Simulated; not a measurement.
All-electron atom: Rn III in [Hg] 6p4.

Calculated with a radial shooting solver on a logarithmic mesh with Libxc functionals: Dirac Kohn-Sham, LDA (Slater exchange, Perdew-Wang correlation), spin-unpolarised, spherical densities, point nucleus; open shells are shared between the two j in proportion to 2j + 1.

Energy parts (hartree):
part                       energy
total                 -23607.8039
kinetic                28016.7560
electron-nucleus      -60145.7050
Hartree                 8932.4626
exchange-correlation    -411.3175

Orbitals (lengths in bohr, moments of r in powers of bohr; r(max) is where P^2 peaks):
orbital,occ.,eigenvalue (hartree),<r^4>,r(max)
1s1/2,2,-3616.156,2.784e-07,0.009120
2s1/2,2,-658.4867,0.00003907,0.05366
2p1/2,2,-633.6028,0.00002277,0.03890
2p3/2,4,-532.5842,0.00003894,0.04709
3s1/2,2,-162.0039,0.001401,0.1511
3p1/2,2,-150.7230,0.001203,0.1404
3p3/2,4,-127.8783,0.001782,0.1569
3d3/2,4,-109.5617,0.001150,0.1212
3d5/2,6,-104.7772,0.001291,0.1257
4s1/2,2,-39.14349,0.02973,0.3380
4p1/2,2,-34.17865,0.03088,0.3347
4p3/2,4,-28.42659,0.04470,0.3676
4d3/2,4,-20.39228,0.04940,0.3570
4d5/2,6,-19.32094,0.05495,0.3668
4f5/2,6,-8.82118,0.07014,0.3182
4f7/2,8,-8.56224,0.07409,0.3226
5s1/2,2,-8.11984,0.6217,0.7200
5p1/2,2,-6.31609,0.7934,0.7480
5p3/2,4,-5.10320,1.185,0.8224
5d3/2,4,-2.52130,2.556,0.9204
5d5/2,6,-2.35701,2.918,0.9477
6s1/2,2,-1.49585,19.35,1.627
6p1/2,1.33333,-1.04587,34.79,1.826
6p3/2,2.66667,-0.88203,53.90,2.043

The highest occupied level is 6p3/2 at -24.001 eV. Summed over all electrons, <r^2> = 55.84 bohr^2, which gives a Langevin (diamagnetic) susceptibility term of -44.2 x 10^-6 cm^3/mol. The density falls to 0.001 e/bohr^3 at r = 4.01 bohr. For comparison, the ionisation energy in NIST's Atomic Spectra Database is 29 eV (semi-empirical). In exact Kohn-Sham theory the highest level is minus the ionisation energy, but local and semilocal functionals leave it too shallow, through self-interaction and a potential that decays too fast; potentials with the right tail come closer.

Beside tabulated values, note that spin-unpolarised runs miss the spin-polarisation part of the exchange energy of open shells.

The calculation behind this took 0.26 s of wall time on one thread (processor not recorded).
